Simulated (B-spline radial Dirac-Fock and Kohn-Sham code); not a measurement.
## Magnetic form factor of the 6d shell of Am⁺

System: the Am⁺ ion in the configuration [Rn] 5f7 6d1 (an excited configuration).

Input of the calculation (task.json; shells as n, l, electrons):

```json
{"items": [{
  "Z": 95,
  "q": 1,
  "cfg": [[1, 0, 2], [2, 0, 2], [2, 1, 6], [3, 0, 2], [3, 1, 6], [3, 2, 10], [4, 0, 2], [4, 1, 6], [4, 2, 10], [4, 3, 14], [5, 0, 2], [5, 1, 6], [5, 2, 10], [5, 3, 7], [6, 0, 2], [6, 1, 6], [6, 2, 1]],
  "A": 243,
  "rrms": 5.9048,
  "do": ["scatter"],
  "s": [0.0, 0.1, 0.11, 0.13, 0.16, 0.18, 0.22, 0.25, 0.3, 0.35, 0.41, 0.48, 0.56, 0.66, 0.78, 0.91, 1.07, 1.26, 1.48, 1.73, 2.04, 2.39, 2.8],
  "pz": [0, 0.1, 0.14, 0.19, 0.26, 0.36, 0.5, 0.68, 0.94, 1.3, 1.8, 2.5, 3.4, 4.7, 6.4, 8.9, 12.0, 17.0, 23.0, 32.0, 44.0],
  "hv_scatter": [1000, 2000, 5000, 8047.8, 17479.3, 20000, 200000, 500000]
}]}
```

Launch: `python xray_run.py task.json out`

Method: configuration-average Dirac-Fock orbitals. Computed with a radial B-spline solver. ⟨j_K⟩ is the integral of the 6d radial density with the spherical Bessel function j_K(4πsr), s = sin θ/λ.

```
s (Å⁻¹)     ⟨j0⟩     ⟨j2⟩     ⟨j4⟩
      0   1.0000   0.0000   0.0000
    0.1   0.4008   0.1921   0.0307
   0.11   0.3314   0.2047   0.0394
   0.13   0.2132   0.2167   0.0578
   0.16   0.0886   0.2076   0.0829
   0.18   0.0363   0.1895   0.0953
   0.22  -0.0169   0.1421   0.1071
   0.25  -0.0290   0.1065   0.1060
    0.3  -0.0257   0.0584   0.0925
   0.35  -0.0129   0.0264   0.0731
   0.41   0.0010   0.0054   0.0500
   0.48   0.0101  -0.0037   0.0284
   0.56   0.0123  -0.0038   0.0121
   0.66   0.0087   0.0007   0.0018
   0.78   0.0028   0.0050  -0.0013
   0.91  -0.0008   0.0059   0.0001
   1.07  -0.0014   0.0040   0.0026
   1.26   0.0002   0.0012   0.0036
   1.48   0.0016  -0.0004   0.0026
```

Radial moments of the shell: ⟨r²⟩ = 12.77, ⟨r⁴⟩ = 297.3, ⟨r⁶⟩ = 11230 in powers of bohr.
